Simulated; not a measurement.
Reactions of C5H8O2 (`C=C(CC)C(=O)O`).

Computed with an electronic-structure code on PBE0-D4/def2-TZVP structures; ΔE is electronic, products minus reactants. CCSD(T)/CBS is the MP2 limit (def2-TZVPP, def2-QZVPP) plus CCSD(T) − MP2 in def2-TZVPP, frozen cores. This one scheme is used for every species, atoms too. Functionals use def2-TZVPP. B3LYP here is the variant with VWN-RPA as its local correlation; programs differ in this. No spin–orbit coupling; open shells (•) take unrestricted orbitals. Spin–orbit coupling would lower the free atoms: a little for C, O. Each species was taken in one conformer, which may not be the lowest.

| reaction | CCSD/CBS(def2) (kcal/mol) | B3LYP-D4 (kcal/mol) | CCSD(T)/CBS(def2) (kcal/mol) |
| --- | --- | --- | --- |
| `C=C(CC)C(=O)O` + ethylene → `C=CC(=C)CC` + `O=CO` | 2.0 | 0.9 | 1.7 |
| `C=C(CC)C(=O)O` + H₂ → `C=CC(=O)O` + ethane | -12.0 | -11.7 | -10.5 |
| `C=C(CC)C(=O)O` + `N[SiH](N)O` → `CO[SiH](N)N` + methacrylic acid | 14.2 | 11.8 | 14.4 |
| `C=C(CC)C(=O)O` → 5 C• + 8 H• + 2 O• | 1514.3 | 1542.4 | 1540.9 |
| `C=C(CC)C(=O)O` + `C[CH](C)[AlH][NH2]` → `C[CH2][Al]([NH2])[CH](C)C` + `C=CC(=O)O` | -2.3 | -2.7 | -2.1 |
| `C=C(CC)C(=O)O` + CH₃OH → `COC(=O)O` + `C=CCC` | -3.3 | -3.8 | -2.5 |
| `C=C(CC)C(=O)O` → `[CH2]` (triplet) + methacrylic acid | 101.9 | 102.3 | 104.6 |
| `C=C(CC)C(=O)O` → `O=C1CCCCO1` | -2.7 | -1.2 | -2.0 |
| `C=C(CC)C(=O)O` + CH₄ → methacrylic acid + ethane | 2.3 | 2.3 | 2.7 |
| `C=C(CC)C(=O)O` + `[NH2][AlH][OH]` → `C[NH][AlH][OH]` + methacrylic acid | 11.5 | 9.9 | 11.6 |

Largest T1 diagnostic: 0.016, for `O=CO`.

Wall times of runs on species here (2 to 21 atoms): PBE0-D4/def2-TZVPP single point (20 runs), 0.05 to 31 s each on 2 to 4 threads, plus one NVIDIA H100 GPU for 6 of the runs; PBE0-D4/def2-TZVP vibrational analysis (18 runs), 0.15 s to 3.3 min each on 2 to 4 threads, plus one NVIDIA H100 GPU for 4 of the runs. They ran on various AMD EPYC, Arm Neoverse and Intel Xeon processors (where recorded). Some hosts and some GPUs were shared, and the program was a development build.
